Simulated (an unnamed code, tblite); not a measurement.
Removing and adding an electron: Ru(C5H4Me)(CO)2(SiCl3) (C8H7Cl3O2RuSi). The state is a singlet with charge 0. Geometry: PBE0-D4/def2-SVP. The unnamed code, gas phase; energy differences of separate SCF runs; the oxidised species was run as a doublet alone; the reduced species was run as a doublet alone.

```xyz
22

Ru    0.576    0.288   -0.195
C    -1.376   -0.860   -0.468
C    -2.425   -0.609   -1.499
C    -0.289   -1.771   -0.563
C     0.429   -1.764    0.680
C    -0.231   -0.858    1.557
C    -1.321   -0.276    0.848
H    -2.790    0.426   -1.456
H    -3.287   -1.274   -1.330
H    -2.045   -0.799   -2.511
H    -0.048   -2.378   -1.436
H     1.301   -2.369    0.926
H     0.054   -0.639    2.585
H    -2.023    0.453    1.250
C     0.091    1.897   -1.008
O    -0.260    2.867   -1.504
C     2.144    0.168   -1.203
O     3.096    0.049   -1.827
Si    1.788    1.544    1.345
Cl    0.558    2.499    2.734
Cl    3.061    0.362    2.503
Cl    2.998    3.045    0.571
```

In the def2 sets Ru takes a core potential; there is no spin–orbit coupling. The xTB rows come from tblite. HOMO above LUMO, or a gap near zero within one spin, warns that the state may not be the lowest or that an electron is smeared out.

| level | −HOMO (eV) | vertical IE (eV) | −LUMO (eV) | vertical EA (eV) | HOMO–LUMO gap (eV) | IE − EA (eV) | remarks |
| --- | --- | --- | --- | --- | --- | --- | --- |
| GFN1-xTB | 11.38 | 13.45 | 8.11 | 5.72 | 3.27 | 7.73 | – |
| r2SCAN-D4/def2-SVP | 6.32 | 8.46 | 1.99 | -0.22 | 4.33 | 8.68 | HOMO above zero (-1 doublet) |
| PBE0-D4/def2-SVP | 7.11 | 8.61 | 1.13 | -0.26 | 5.98 | 8.87 | HOMO above zero (-1 doublet) |

(1) Estimate the rows for GFN2-xTB, PBE-D4/def2-SVP.

Answers

(1) 
| level | −HOMO (eV) | vertical IE (eV) | −LUMO (eV) | vertical EA (eV) | HOMO–LUMO gap (eV) | IE − EA (eV) | remarks |
| --- | --- | --- | --- | --- | --- | --- | --- |
| GFN2-xTB | 10.75 | 12.95 | 7.71 | 5.14 | 3.04 | 7.82 | – |
| PBE-D4/def2-SVP | 6.03 | 8.26 | 2.06 | -0.21 | 3.98 | 8.48 | HOMO above zero (-1 doublet), gap within one spin near zero (-1 doublet) |

   A HOMO above zero means that the electron is unbound at that level or that self-interaction error raises the level; the energy of removing that electron tells which. Raw xTB energy differences between charge states are shifted by several eV; the methods need an empirical correction for them. Sets without diffuse functions give affinities that are too small. A negative affinity means that the extra electron isn't bound; its size then hangs on the basis.

Wall time of the runs with 22 atoms in the input: PBE-D4/def2-SVP single point in the unnamed code (3 runs), 12 to 35 s each on 4 threads; PBE0-D4/def2-SVP single point in the unnamed code (3 runs), 14 to 86 s each on 4 threads; r2SCAN-D4/def2-SVP single point in the unnamed code (3 runs), 23 s to 2.4 min each on 4 threads. They ran on Arm Neoverse V2. The times give a sense of scale, and aren't a controlled comparison. The hosts were shared, so the times are rough. The unnamed code was a development build.
